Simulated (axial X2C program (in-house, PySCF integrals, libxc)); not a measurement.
## How long does DbS take?

A bond scan computed with an in-house all-electron X2C program for linear molecules (integrals from PySCF). Basis: Db dyall-cv3z [15s16p12d9f4g], S dyall-av3z [9s8p3d2f] (cores contracted in-house).

The run was started with this input:
```json
{"zs": [105, 16], "q": 0, "bas": ["dyall-cv3z", "dyall-av3z"], "levels": ["PBE0", "HF", "r2SCAN0", "BLYP", "BP86"], "cc": true, "r0": 2.3, "thr": -2.0, "nmax": 140}
```
```bash
python so2c.py task.json out
```

Keys: zs atomic numbers; q charge; bas basis sets; levels methods; cc coupled cluster on or off; r0 starting distance in Å; thr threshold in hartree for freezing inner shells (an s shell follows its p shell); nmax most natural virtual spinors. HF also brings MP2.

Hardware: 2 threads of Arm Neoverse V1, on a shared host.

Wall time of one point of each curve, integrals apart:

```json
{"Hamiltonian": "spin-free", "level": "PBE0", "points": "12", "seconds a point": "1.3"}
{"Hamiltonian": "spin-free", "level": "HF", "points": "12", "seconds a point": "1"}
{"Hamiltonian": "spin-free", "level": "r2SCAN0", "points": "12", "seconds a point": "2.3"}
{"Hamiltonian": "spin-free", "level": "BLYP", "points": "12", "seconds a point": "0.78"}
{"Hamiltonian": "spin-free", "level": "BP86", "points": "12", "seconds a point": "0.8"}
{"Hamiltonian": "2c", "level": "PBE0", "points": "12", "seconds a point": "2.1"}
{"Hamiltonian": "2c", "level": "HF", "points": "12", "seconds a point": "2"}
{"Hamiltonian": "2c", "level": "r2SCAN0", "points": "12", "seconds a point": "4.2"}
{"Hamiltonian": "2c", "level": "BLYP", "points": "12", "seconds a point": "0.92"}
{"Hamiltonian": "2c", "level": "BP86", "points": "12", "seconds a point": "0.97"}
```

The rest:

Search with its distance optimisation 80 s, atoms 1300 s, whole task 2200 s. Coupled cluster runs on the points near the minimum only. The program drops outer points, and coupled cluster, when its time limit (not in the input) nears; MP2, further determinants and curves that did not converge are not in the table.
